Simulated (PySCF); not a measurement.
Cl3Si, charge +1, singlet, at a GFN2-xTB geometry (a state made from the parent by changing its charge); PBE/cc-pVDZ in PySCF.

PySCF was given this input:
```python
from pyscf import gto, scf, dft, solvent

mol = gto.Mole()
mol.atom = '''
    Cl    1.89670480   -0.40250822   -0.03717697
    Si    0.00022009   -0.00027818    0.01617292
    Cl   -1.29749521   -1.44126899   -0.01157454
    Cl   -0.59939084    1.84400630    0.03543263
'''
mol.basis = 'cc-pvdz'
mol.charge = 1
mol.verbose = 4
mol.build()

mf = dft.RKS(mol)
mf.xc = 'pbe'
mf.kernel()
mf.analyze()
```

**Question.** Predict the main parts of the log of this PySCF run.

**Answer.** 
```
PySCF version 2.14.0

[INPUT] verbose = 4
[INPUT] num. atoms = 4
[INPUT] num. electrons = 64
[INPUT] charge = 1
[INPUT] spin (= nelec alpha-beta = 2S) = 0
[INPUT] symmetry False subgroup None
[INPUT] Mole.unit = angstrom
[INPUT] Symbol           X                Y                Z      unit          X                Y                Z       unit  Magmom
[...]
nuclear repulsion = 331.407859285892
number of shells = 20
number of NR pGTOs = 164
number of NR cGTOs = 72
basis = cc-pvdz
ecp = {}

******** <class 'pyscf.dft.rks.RKS'> ********
method = RKS
initial guess = minao
damping factor = 0
level_shift factor = 0
DIIS = <class 'pyscf.scf.diis.CDIIS'>
diis_start_cycle = 1
diis_space = 8
diis_damp = 0
SCF conv_tol = 1e-09
SCF conv_tol_grad = None
SCF max_cycles = 50
direct_scf = True
direct_scf_tol = 1e-13
XC library pyscf.dft.libxc version 7.1.2
    S. Lehtola, C. Steigemann, M. J. T. Oliveira, and M. A. L. Marques,  SoftwareX 7, 1–5 (2018)
XC functionals = pbe
    J. P. Perdew, K. Burke, and M. Ernzerhof,  Phys. Rev. Lett. 77, 3865 (1996)
    J. P. Perdew, K. Burke, and M. Ernzerhof,  Phys. Rev. Lett. 78, 1396 (1997)
    J. P. Perdew, K. Burke, and M. Ernzerhof,  Phys. Rev. Lett. 77, 3865 (1996)
    J. P. Perdew, K. Burke, and M. Ernzerhof,  Phys. Rev. Lett. 78, 1396 (1997)
radial grids:
    Treutler-Ahlrichs [JCP 102, 346 (1995); DOI:10.1063/1.469408] (M4) radial grids

becke partition: Becke, JCP 88, 2547 (1988); DOI:10.1063/1.454033
pruning grids: <function nwchem_prune>
grids dens level: 3
symmetrized grids: False
atomic radii adjust function: <function treutler_atomic_radii_adjust>
small_rho_cutoff = 0
Set gradient conv threshold to 3.16228e-05
Initial guess from minao.
tot grids = 75824
init E= -1670.14629410855
[...]
cycle= 1 E= -1669.12875045635  delta_E= 1.02  |g|= 0.439  |ddm|= 1.97
[...]
cycle= 2 E= -1668.90802744269  delta_E= 0.221  |g|= 0.977  |ddm|=  1.3
[...]
cycle= 3 E= -1669.19636084193  delta_E= -0.288  |g|= 0.0314  |ddm|= 0.85
[...]
cycle= 4 E= -1669.19657546289  delta_E= -0.000215  |g|= 0.0102  |ddm|= 0.0309
[...]
cycle= 5 E= -1669.19660455434  delta_E= -2.91e-05  |g|= 0.00227  |ddm|= 0.00888
[...]
cycle= 6 E= -1669.19660591899  delta_E= -1.36e-06  |g|= 0.000294  |ddm|= 0.00234
[...]
cycle= 7 E= -1669.19660594945  delta_E= -3.05e-08  |g|= 1.47e-05  |ddm|= 0.000326
[...]
cycle= 8 E= -1669.19660594949  delta_E= -4.12e-11  |g|= 9.22e-06  |ddm|= 1.93e-05
[...]
Extra cycle  E= -1669.19660594949  delta_E= 7.05e-12  |g|= 1.01e-05  |ddm|= 1.52e-05
converged SCF energy = -1669.19660594949
**** SCF Summaries ****
Total Energy =                       -1669.196605949486866
Nuclear Repulsion Energy =             331.407859285891561
One-electron Energy =                -2952.187481314843353
Two-electron Energy =                  951.583016079464869
Two-electron Coulomb Energy =         1056.350935036213059
DFT Exchange-Correlation Energy =     -104.767918956748190
HOMO-LUMO gap [eV] =                     4.892088516114097
**** MO energy ****
[...]
 ** Mulliken pop on meta-lowdin orthogonal AOs  **
 ** Mulliken pop  **
 ** Mulliken atomic charges  **
charge of    0Cl =      0.01623
charge of    1Si =      0.95130
charge of    2Cl =      0.01623
charge of    3Cl =      0.01623

WARN: System has nonzero charge 1; the dipole moment is origin-dependent.
Location of origin: [0. 0. 0.]

Dipole moment(X, Y, Z, Debye):  0.00076, -0.00096,  0.05565
```
